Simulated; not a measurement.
Results of a calculation; reference values are marked as such.
All-electron atom: Rf in [Rn] 5f14 6d2 7s2 (the NIST ground configuration). Level of theory: Dirac Kohn-Sham, PBE, spin-unpolarised, spherical densities, finite nucleus; open shells fill j = l - 1/2 first; Fermi nuclear charge, rms radius 5.95 fm (estimated from 0.836 A^(1/3) + 0.57 fm) (a radial shooting solver on a logarithmic mesh with Libxc functionals).

Radial electron density D(r) = 4 pi r^2 rho(r):

r (bohr)   D(r) (e/bohr)
0.0006673          28.80
0.0007831          34.87
0.000919           42.00
0.001078           50.27
0.001266           59.78
0.001485           70.55
0.001743           82.56
0.002045           95.67
0.0024             109.6
0.002817           124.0
0.003305           138.1
0.003879           151.3
0.004552           162.5
0.005342           170.7
0.006219           175.0
0.007298           175.3
0.008564           171.4
0.01005            164.5
0.01179            156.8
0.01384            151.2
0.01624            151.1
0.01906            158.3
0.02237            172.5
0.02625            189.8
0.0308             203.5
0.03614            207.0
0.04242            198.1
0.04978            182.1
0.05841            170.6
0.06855            174.0
0.08044            191.0
0.0944             206.2
0.1108             201.4
0.13               174.7
0.1526             146.0
0.179              138.5
0.2101             151.0
0.2465             157.2
0.2893             136.6
0.3395             98.47
0.3984             68.70
0.4676             58.98
0.5487             59.08
0.6439             55.37
0.7556             45.48
0.8867             34.31
1.032              25.54
1.211              18.29
1.422              12.38
1.668              7.782
1.958              4.678
2.297              2.885
2.696              1.925
3.164              1.343
3.713             0.8965
4.357             0.5309
5.113             0.2685
6                 0.1144
7.041            0.04057
8.263            0.01176
9.697           0.002757
11.38          0.0005227

D(r) has 5 maxima, at r = 0.00679, 0.0350, 0.0990, 0.239, 0.544 bohr, and minima at 0.0151, 0.0613, 0.173, 0.487 bohr, inside which lie 2.16, 10.70, 30.41, 63.85 electrons.

Timing: the run behind this took 0.32 s (wall time) on one thread (processor not recorded).
